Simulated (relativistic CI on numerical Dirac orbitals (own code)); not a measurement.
# Sensitivity of the levels of Fl⁷²⁺ to α and to the nuclear radius

These numbers are calculated, not measured: Dirac-Coulomb-Breit CI, separate exchange-only KLI orbitals for each configuration, derivatives by finite differences, unscaled Slater integrals, QED left out (own radial code, finite nucleus).

Configuration list (outside the closed core [Ar] 3d10): 4s²4p⁶4d⁶, 4s²4p⁶4d⁵4f, 4s²4p⁴4d⁸, 4s4p⁶4d⁷, 4s²4p⁶4d⁵5s, 4p⁶4d⁸, 4s²4p⁶4d⁴5s², 4s4p⁶4d⁶5s. Levels of other configurations are missing.

With x = (α/α₀)² − 1 an excitation energy changes as ω = ω₀ + qx; K = 2q/ω₀ is the relative enhancement. Terms are leading LS components, so labels can repeat. The field-shift factor is F = δν/δ⟨r²⟩ for the transition from the lowest level.

Lowest level 4s²4p⁶4d⁶ ³F4.

```
        Level  ω₀ (cm⁻¹)   q (cm⁻¹)  F (GHz/fm²)
4s²4p⁶4d⁶ ³P2      46325       6522        -7.21
4s²4p⁶4d⁶ ³P0     165720      18070         11.6
4s²4p⁶4d⁶ ⁵D3    1322851  1.443e+06          478
4s²4p⁶4d⁶ ⁵D4    1325129  1.436e+06          482
4s²4p⁶4d⁶ ⁵D1    1350530  1.445e+06          481
4s²4p⁶4d⁶ ³G5    1376316  1.431e+06          484
4s²4p⁶4d⁶ ³H6    1379677  1.427e+06          489
4s²4p⁶4d⁶ ³F2    1414644  1.441e+06          473
4s²4p⁶4d⁶ ³D3    1426769  1.439e+06          484
4s²4p⁶4d⁶ ³P0    1471229   1.44e+06          483
4s²4p⁶4d⁶ ³P1    1510972  1.449e+06          486
4s²4p⁶4d⁶ ¹G4    1513345  1.441e+06          493
4s²4p⁶4d⁶ ³F3    1518544  1.441e+06          489
4s²4p⁶4d⁶ ¹D2    1522021   1.45e+06          488
4s²4p⁶4d⁶ ⁵D2    2674725  2.885e+06          954
4s²4p⁶4d⁶ ⁵D0    2686520  2.882e+06          966
4s²4p⁶4d⁶ ³H4    2710190  2.876e+06          962
4s²4p⁶4d⁶ ⁵D3    2723465  2.878e+06          960
4s²4p⁶4d⁶ ³H5    2740150  2.872e+06          968
4s²4p⁶4d⁶ ¹I6    2762192  2.866e+06          974
4s²4p⁶4d⁶ ³D1    2779438  2.879e+06          958
4s²4p⁶4d⁶ ³F3    2779675   2.88e+06          966
4s²4p⁶4d⁶ ¹G4    2799720  2.872e+06          969
```

At this charge energies of transitions that change n are usually good to better than 1 %, and those within a shell (Δn = 0) to a few per cent.

Q: Which transition from the lowest level has the largest |K|?

A: 4s²4p⁶4d⁶ ⁵D3 at 1322851 cm⁻¹, K = 2.18.
